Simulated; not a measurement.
Values are calculated unless marked as measured or tabulated.
V3+, 20 electrons, occupied as [Ar] 3d2.

Code: a radial shooting solver on a logarithmic mesh with Libxc functionals. Model: scalar-relativistic Kohn-Sham, PBEsol, spin-polarised, spherical densities, finite nucleus; open shells are filled with parallel spins first; Fermi nuclear charge, rms radius 3.6002 fm.

Energy parts (hartree):
part                       energy
total                  -946.15559
kinetic                 954.88126
electron-nucleus      -2228.24442
Hartree                 370.46071
exchange-correlation    -43.25314

Orbitals (lengths in bohr, moments of r in powers of bohr; <r^-3> diverges for s and p1/2):
| orbital | occ. | eigenvalue (hartree) | <1/r> | <r^4> | <r^-3> | <r^2> |
|---|---|---|---|---|---|---|
| 1s up | 1 | -198.1793 | 22.82 | 0.00009097 | - | 0.005946 |
| 1s down | 1 | -198.1797 | 22.82 | 0.00009096 | - | 0.005946 |
| 2s up | 1 | -23.41079 | 4.792 | 0.02229 | - | 0.1126 |
| 2s down | 1 | -23.37949 | 4.797 | 0.02218 | - | 0.1124 |
| 2p up | 3 | -19.76433 | 4.696 | 0.01769 | 309.9 | 0.09282 |
| 2p down | 3 | -19.74027 | 4.700 | 0.01757 | 310.5 | 0.09255 |
| 3s up | 1 | -3.84107 | 1.503 | 1.631 | - | 1.011 |
| 3s down | 1 | -3.75765 | 1.501 | 1.643 | - | 1.014 |
| 3p up | 3 | -2.87075 | 1.380 | 2.265 | 38.30 | 1.155 |
| 3p down | 3 | -2.78834 | 1.376 | 2.299 | 38.04 | 1.161 |
| 3d up | 2 | -1.39034 | 1.095 | 6.084 | 3.262 | 1.695 |
| 3d down | 0 | -1.31076 | 1.086 | 6.527 | 3.213 | 1.746 |

The highest occupied level is 3d up at -37.833 eV. The electron density at the nucleus is 9919 e/bohr^3 (large components only). The spin density at the nucleus is -0.5703 e/bohr^3 (1s -0.0077, 2s -0.8537, 3s 0.2912). The density falls to 0.001 e/bohr^3 at r = 2.78 bohr.

Timing: the calculation behind this needed 0.11 s (wall time) on one thread (processor not recorded).
